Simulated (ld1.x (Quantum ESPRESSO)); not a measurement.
# Logarithmic derivatives: In (Z = 49), PAW

In (Z = 49), PAW, made with ld1.x (Quantum ESPRESSO) 7.5 (PBE, scalar-relativistic). Core [Kr] 4d10, reference 5s2 5p0.75 (charge +0.25). Waves: 5s (bound): rcut 2.25, rcutus 2.45 bohr; 5s channel at -0.35 Ry: rcut 2.25, rcutus 2.45 bohr; 5p (bound): rcut 2.50, rcutus 3.20 bohr; 5p channel at 2.35 Ry: rcut 2.50, rcutus 3.20 bohr. Local part: all-electron potential smoothed inside 2.90 bohr (lloc = -1). Core correction: a·sin(br)/r model core, default radius (ld1.x builds one for every PAW set, though the input has nlcc=.false.). Augmentation charge: BESSEL, radius 2.45 bohr.

The phase is arctan(r·u′/u) with u = r·R(r), unwrapped; energies in Ry, scanned from -3 to 5 Ry. A pole is an energy at which the radial function vanishes at the test radius. The pseudo phase is shifted by a multiple of π to meet the all-electron one at the reference energy, and phase errors are pseudo minus all-electron; the curves can meet again beyond the range given. Levels narrower than the energy grid can be missing from the lists of poles.

```csv
channel,radius (bohr),reference energy (Ry),"poles, all-electron","poles, pseudo",unbroken range about the reference energy with phases within 0.05 rad,phase error 1 Ry above the reference energy (rad)
s,3.50,-0.72,"-0.32, 3.82","-0.32, 3.62",below 4.3,-0.000
p,3.50,-0.28,"0.48, 4.79","0.48, 4.49",the whole range,-0.001
```

Phases in the p channel:

| E (Ry) | all-electron | pseudo |
| --- | --- | --- |
| -3.00 | 1.390 | 1.390 |
| -2.76 | 1.381 | 1.381 |
| -2.52 | 1.370 | 1.369 |
| -2.28 | 1.356 | 1.356 |
| -2.04 | 1.339 | 1.339 |
| -1.80 | 1.318 | 1.317 |
| -1.56 | 1.289 | 1.288 |
| -1.32 | 1.248 | 1.247 |
| -1.08 | 1.183 | 1.183 |
| -0.84 | 1.064 | 1.063 |
| -0.60 | 0.772 | 0.771 |
| -0.36 | -0.171 | -0.171 |
| -0.12 | -1.108 | -1.109 |
| 0.12 | -1.402 | -1.403 |
| 0.36 | -1.528 | -1.529 |
| 0.60 | -1.605 | -1.606 |
| 0.84 | -1.663 | -1.665 |
| 1.08 | -1.718 | -1.720 |
| 1.32 | -1.778 | -1.780 |
| 1.56 | -1.859 | -1.861 |
| 1.80 | -1.986 | -1.988 |
| 2.04 | -2.241 | -2.243 |
| 2.28 | -2.880 | -2.881 |
| 2.52 | -3.797 | -3.799 |
| 2.76 | -4.230 | -4.233 |
| 3.00 | -4.411 | -4.416 |
| 3.24 | -4.507 | -4.513 |
| 3.48 | -4.566 | -4.575 |
| 3.72 | -4.608 | -4.618 |
| 3.96 | -4.639 | -4.652 |
| 4.20 | -4.664 | -4.681 |
| 4.44 | -4.686 | -4.707 |
| 4.68 | -4.704 | -4.734 |
| 4.92 | -4.721 | -4.763 |

The run behind this took 1.6 s on one thread (processor not recorded).
